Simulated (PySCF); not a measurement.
Identify the unknown among the candidates.

All candidates are C4H8O2SSi.

| technique | computed result |
| --- | --- |
| NMR, other nuclei | isotropic shieldings of nuclei other than C and H, by class: -117 (1 O), 43 (1 O), 390 (1 Si), 586 (1 S) ppm [GIAO PBE0/pcSseg-1] |
| Dipole | 2.52 D [PBE0/pcSseg-1] |
| 1H NMR | chemical shifts (computed TMS as zero) by class: 5.59 (1 H), 5.52 (1 H), 4.88 (3 H), 2.17 (3 H) ppm [GIAO PBE0/pcSseg-1] |
| 13C NMR | chemical shifts (computed TMS as zero) by class: 177.6 (1 C), 164.3 (1 C), 117.9 (1 C), 23.7 (1 C) ppm [GIAO PBE0/pcSseg-1] |
| Rotational structure | rotational constants A, B, C: 1.961, 1.212, 0.886 GHz [GFN2-xTB] |

The electronic properties come from PySCF, for the isolated species, density fitting. Levels stand in brackets. Geometry: GFN2-xTB, one conformer, isolated molecule. NMR classes are plain means over equivalent atoms (diastereotopic ones count apart unless rotation or inversion swaps them), as if these changed places fast.

Problem. Which candidate is it?
A. `CC(=O)[C@@H]1CO[SiH2]S1`
B. `C=C[Si@@H](OC=O)SC`
C. `O=C[C@@H]1CS[C@H]1O[SiH3]`
D. `C=C(OC(C)=O)S[SiH3]`
E. `C=C1[Si@@H](O)CC[S@]1=O`

Solution. D. It is `C=C(OC(C)=O)S[SiH3]`. Numbering: `[CH2:1]=[C:2]([O:3][C:4]([CH3:5])=[O:6])[S:7][SiH3:8]`. Its formula, C4H8O2SSi, gives 2 degrees of unsaturation: 0 rings and 2 π bonds in the structure found. 4 carbons fall into 4 classes; from least to most shielded: ester carbonyl carbon [C4] (177.6 ppm), vinylic carbon bearing oxygen [C2] (164.3 ppm), terminal =CH2 carbon [C1] (117.9 ppm), methyl carbon next to a carbonyl [C5] (23.7 ppm). Hydrogen classes from least to most shielded: 1 H on a terminal =CH2 carbon, C1 (5.59 ppm), 1 H on a terminal =CH2 carbon, C1 (5.52 ppm), 3 H on an SiH3 silicon, Si8 (4.88 ppm), 3 H on a methyl carbon next to a carbonyl, C5 (2.17 ppm). The other shieldings belong to: -117 ppm, ester carbonyl oxygen [O6]; 43 ppm, ester single-bonded oxygen [O3]; 390 ppm, SiH3 silicon [Si8]; 586 ppm, sulfur bonded to C and Si [S7]. The optimised geometry has point group C1 and is an asymmetric top.

The others, at the same levels:
- `C=C[Si@@H](OC=O)SC` fails: its computed 13C shifts are 165.4 (1 C), 154.2 (1 C), 140.3 (1 C), 9.4 (1 C) ppm, 1H shifts are 8.00 (1 H), 6.96 (1 H), 6.88 (1 H), 6.27 (1 H), 5.90 (1 H), 1.93 (3 H) ppm and rotational constant A is 2.281 GHz (against 1.961 GHz).
- `C=C1[Si@@H](O)CC[S@]1=O` fails: its computed 13C shifts are 172.9 (1 C), 133.1 (1 C), 59.0 (1 C), 11.0 (1 C) ppm, 1H shifts are 6.43 (1 H), 6.33 (1 H), 5.24 (1 H), 3.46 (1 H), 2.71 (1 H), 1.82 (1 H), 1.65 (1 H), 1.34 (1 H) ppm and rotational constant A is 1.848 GHz (against 1.961 GHz).
- `O=C[C@@H]1CS[C@H]1O[SiH3]` fails: its computed 13C shifts are 200.9 (1 C), 78.3 (1 C), 64.9 (1 C), 18.3 (1 C) ppm, 1H shifts are 9.87 (1 H), 5.62 (1 H), 4.80 (3 H), 3.96 (1 H), 3.64 (1 H), 2.67 (1 H) ppm and rotational constant A is 2.386 GHz (against 1.961 GHz).
- `CC(=O)[C@@H]1CO[SiH2]S1` fails: its computed 13C shifts are 206.5 (1 C), 70.1 (1 C), 55.4 (1 C), 29.9 (1 C) ppm, 1H shifts are 5.46 (1 H), 5.16 (1 H), 4.62 (1 H), 4.00 (1 H), 3.58 (1 H), 2.38 (3 H) ppm and rotational constant A is 2.337 GHz (against 1.961 GHz).

Each candidate is one conformer, not necessarily the lowest. The conformers computed, where there is a choice (atom-mapped SMILES and torsion angles):
- `[CH2:1]=[C:2]([O:3][C:4]([CH3:5])=[O:6])[S:7][SiH3:8]`: C1–C2–O3–C4 -126°, C2–O3–C4–C5 -175°, C1–C2–S7–Si8 99°
- `[CH2:1]=[CH:2][Si@@H:3]([O:4][CH:5]=[O:6])[S:7][CH3:8]`: C1–C2–Si3–O4 79°, C2–Si3–O4–C5 -66°, Si3–O4–C5–O6 -2°, C2–Si3–S7–C8 63°
- `[O:1]=[CH:2][C@@H:3]1[CH2:4][S:5][C@H:6]1[O:7][SiH3:8]`: O1–C2–C3–C4 -6°, S5–C6–O7–Si8 -72°

The conformers of `C=C1[Si@@H](O)CC[S@]1=O` and `CC(=O)[C@@H]1CO[SiH2]S1` aren't listed.

Run times: 8 timed runs behind this (inputs of 16 atoms) needed 22 s to 2.1 min of wall time each (median 46 s), on one thread of various Arm Neoverse and Intel Xeon processors (where recorded). Some hosts were shared with other jobs.
